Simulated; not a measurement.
Md3+, 98 electrons, occupied as [Hg] 5f12 6p5 7p1 (not the ground configuration).

Method: scalar-relativistic Kohn-Sham, r2SCAN, spin-polarised, spherical densities, finite nucleus; open shells are filled with parallel spins first (spin-orbit coupling, left out, can overturn this in heavy ions); meta-GGA in the generalised Kohn-Sham scheme; Fermi nuclear charge, rms radius 5.89 fm (estimated from 0.836 A^(1/3) + 0.57 fm); computed with a radial shooting solver on a logarithmic mesh with Libxc functionals.

Energy parts (eV):
total: -968986.74
kinetic: 1190683.83
electron-nucleus: -2496783.36
Hartree: 352342.29
exchange-correlation: -15229.51

Orbitals (lengths in bohr, moments of r in powers of bohr; r(max) is where P^2 peaks):
| orbital | occ. | eigenvalue (eV) | r(max) |
|---|---|---|---|
| 1s up | 1 | -146402.5 | 0.006774 |
| 1s down | 1 | -146402.4 | 0.006774 |
| 2s up | 1 | -28477.00 | 0.04153 |
| 2s down | 1 | -28476.97 | 0.04153 |
| 2p up | 3 | -22785.47 | 0.03659 |
| 2p down | 3 | -22785.41 | 0.03659 |
| 3s up | 1 | -7441.528 | 0.1184 |
| 3s down | 1 | -7441.053 | 0.1184 |
| 3p up | 3 | -5890.324 | 0.1236 |
| 3p down | 3 | -5889.809 | 0.1236 |
| 3d up | 5 | -4731.386 | 0.1017 |
| 3d down | 5 | -4730.976 | 0.1017 |
| 4s up | 1 | -2029.965 | 0.2626 |
| 4s down | 1 | -2029.690 | 0.2626 |
| 4p up | 3 | -1523.988 | 0.2852 |
| 4p down | 3 | -1523.802 | 0.2852 |
| 4d up | 5 | -1080.096 | 0.2877 |
| 4d down | 5 | -1079.861 | 0.2877 |
| 4f up | 7 | -634.8649 | 0.2462 |
| 4f down | 7 | -634.4237 | 0.2462 |
| 5s up | 1 | -497.9682 | 0.5347 |
| 5s down | 1 | -496.5975 | 0.5343 |
| 5p up | 3 | -336.4314 | 0.5989 |
| 5p down | 3 | -334.7023 | 0.5985 |
| 5d up | 5 | -183.4326 | 0.6659 |
| 5d down | 5 | -181.4259 | 0.6652 |
| 5f up | 7 | -43.3704 | 0.7974 |
| 5f down | 5 | -41.1745 | 0.7962 |
| 6s up | 1 | -100.4357 | 1.115 |
| 6s down | 1 | -97.9215 | 1.114 |
| 6p up | 3 | -61.1500 | 1.342 |
| 6p down | 2 | -58.9916 | 1.346 |
| 7p up | 1 | -20.0799 | 3.329 |

The highest occupied level is 7p up at -20.080 eV. The electron density at the nucleus is 1.495e+07 e/bohr^3 (large components only). Summed over all electrons, <r^2> = 57.78 bohr^2, which gives a Langevin (diamagnetic) susceptibility term of -45.8 x 10^-6 cm^3/mol. Spin moment in Bohr magnetons: 4. The density falls to 0.001 e/bohr^3 at r = 4.41 bohr. The spin density at the nucleus is -37.90 e/bohr^3 (1s -5.59, 2s 1.87, 3s -15.52, 4s 28.49, 5s -57.43, 6s 10.29).

Run time: the run behind this took 0.34 s on one thread (processor not recorded).
